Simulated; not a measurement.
Q: The mean radii <r> (bohr) of the occupied orbitals of an atom or ion are listed with their occupations. All-electron calculation, non-relativistic Kohn-Sham, Wu-Cohen GGA, spin-polarised, spherical densities, point nucleus. Program: a radial shooting solver on a logarithmic mesh with Libxc functionals.

| orbital | occ. | <r> |
|---|---|---|
| 1s up | 1 | 0.01759 |
| 1s down | 1 | 0.01759 |
| 2s up | 1 | 0.07382 |
| 2s down | 1 | 0.07382 |
| 2p up | 3 | 0.06230 |
| 2p down | 3 | 0.06229 |
| 3s up | 1 | 0.1838 |
| 3s down | 1 | 0.1837 |
| 3p up | 3 | 0.1746 |
| 3p down | 3 | 0.1744 |
| 3d up | 5 | 0.1517 |
| 3d down | 5 | 0.1515 |
| 4s up | 1 | 0.3757 |
| 4s down | 1 | 0.3765 |
| 4p up | 3 | 0.3731 |
| 4p down | 1 | 0.3739 |
| 4d up | 5 | 0.3638 |
| 4d down | 5 | 0.3647 |
| 4f up | 5 | 0.3376 |

Name the element and its charge. Open shells, if any, are filled with parallel spins first.

A: Z = 86, radon, charge +37: Rn37+ in [Ar] 3d10 4s2 4p4 4d10 4f5. The 1s radius gives Z: for a bare nucleus <r> = 1.5/Z, 0.01744 bohr for Z = 86, and screening makes it slightly larger (0.01759 here). The occupations add up to 49, and the charge is Z minus that.

The run behind this took 0.15 s on one thread of Arm Neoverse V2. The host was shared, so the time is rough.
